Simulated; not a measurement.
Program: an electronic-structure code.

The input (input.yaml):

```yaml
crystal:
  periodic: [false, false, false]
  atoms:
    - { symbol: C, position_ang: [-0.347513, 2.151945, -0.192065] }
    - { symbol: C, position_ang: [-0.433389, 0.860168, 0.144583] }
    - { symbol: "N", position_ang: [0.369902, -0.173432, -0.339257] }
    - { symbol: Si, position_ang: [0.330172, -1.865978, 0.208276] }
    - { symbol: H, position_ang: [0.398101, 2.519022, -0.890204] }
    - { symbol: H, position_ang: [-1.032496, 2.878053, 0.224083] }
    - { symbol: H, position_ang: [-1.192864, 0.53321, 0.851086] }
    - { symbol: H, position_ang: [1.050861, 0.099575, -1.034612] }
    - { symbol: H, position_ang: [0.811481, -2.716803, -0.924525] }
    - { symbol: H, position_ang: [1.194694, -2.142341, 1.405605] }
    - { symbol: H, position_ang: [-1.08375, -2.200518, 0.567629] }
magnetization:
  spin_polarized: true
  initial_magnetization: 1
basis:
  gaussian: { orbitals: "6-31G" }
hamiltonian:
  xc: cam_b3lyp
neb:
  order_check: false
  images: 5
  f_tol: 0.03
  max_iterations: 8
  initial_path: idpp
  final_atoms:
    - { symbol: C, position_ang: [-0.34687991, 2.15179996, -0.19083184] }
    - { symbol: C, position_ang: [-0.44012152, 0.85853553, 0.1376765] }
    - { symbol: "N", position_ang: [0.37084661, -0.17288778, -0.33830936] }
    - { symbol: Si, position_ang: [0.33256557, -1.86554595, 0.20970136] }
    - { symbol: H, position_ang: [-1.03880962, 2.8768589, 0.21575632] }
    - { symbol: H, position_ang: [0.41243417, 2.52131907, -0.87277628] }
    - { symbol: H, position_ang: [-1.21218776, 0.5285175, 0.82857367] }
    - { symbol: H, position_ang: [1.05924605, 0.1036619, -1.0244047] }
    - { symbol: H, position_ang: [0.80431679, -2.72021519, -0.92403969] }
    - { symbol: H, position_ang: [1.20384203, -2.14356982, 1.40158731] }
    - { symbol: H, position_ang: [-1.08005341, -2.19557312, 0.5776657] }
```

Launched with:

```bash
$ dft run input.yaml --threads 1 --pin off --max-ram 2048MiB --backend cpu --events-out ev --progress --plain --runs-dir out
```

Problem. What does the program answer?

Solution. The input was rejected before any iteration.

```
Error: a molecule whose nuclei and cores have a total charge of 40 cannot have a net charge of 0 together with 1 unpaired electrons
```

The CAM-B3LYP/6-31G path search behind this (11 atoms in its input) lasted 0.02 s of wall time on one thread of Arm Neoverse V2. The host was shared, and the program was a development build.
